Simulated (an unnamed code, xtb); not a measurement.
One start relaxed at several levels (xtb for GFN2-xTB, else the unnamed code in def2-TZVP; the unnamed code runs restricted): [F5Si2]+ (intended: bonds 5 F–Si, 1 Si–Si), every atom displaced at random, sigma 0.30 A.

```xyz
7

F      1.3713     1.0982    -1.4891
Si    -0.0625     0.7914    -0.5822
F     -0.6610     2.1518    -1.2906
Si    -0.4495    -1.0586     0.2156
F      0.5520    -0.0559     1.9503
F     -1.3205    -0.6414     0.9228
F      0.5702    -2.2856     0.2731
```
Charge +1, spin multiplicity 1.

Bonds are judged by distance (1.2 times the sum of covalent radii, 1.32 for bridging hydrogen, 1.5 where pieces are held stiffly; atoms across a flat four-ring of two O, N, S or halogen bridges, and doubly bridged s-block atoms, are not joined).

```
level                                                        first stationary point  lowering from it (kcal/mol)  final structure  point group  F–Si bonds (Å)  Si–Si bonds (Å)  lowest mode (cm⁻¹)  rough cost (core-s, shared machine)
------------  ---------------------------------------------------------------------  ---------------------------  ---------------  -----------  --------------  ---------------  ------------------  -----------------------------------
GFN2-xTB       very flat minimum (lowest mode 1 cm⁻¹; its symmetry is not resolved)                          0.0       same bonds           C1  1.557 to 1.560            2.339                   1                                    -
PBE           very flat minimum (lowest mode 6i cm⁻¹; its symmetry is not resolved)                          0.0       same bonds           C1  1.558 to 1.566            2.427                  6i                                  200
B3LYP (VWN5)  very flat minimum (lowest mode 5i cm⁻¹; its symmetry is not resolved)                          0.0       same bonds           C1               …                …                  5i                                  500
```

Q: Estimate the withheld B3LYP (VWN5) entries.

A: 
- B3LYP (VWN5), F–Si bonds (Å): 1.544 to 1.552
- B3LYP (VWN5), Si–Si bonds (Å): 2.425

PBE: Another start of this set ends 6.30 kcal/mol lower at this level (F4Si + FSi, closest contact Si···F 2.06 Å; Cs).
B3LYP (VWN5): Another start of this set ends 11.9 kcal/mol lower at this level (F4Si + FSi, closest contact Si···F 2.10 Å; Cs).
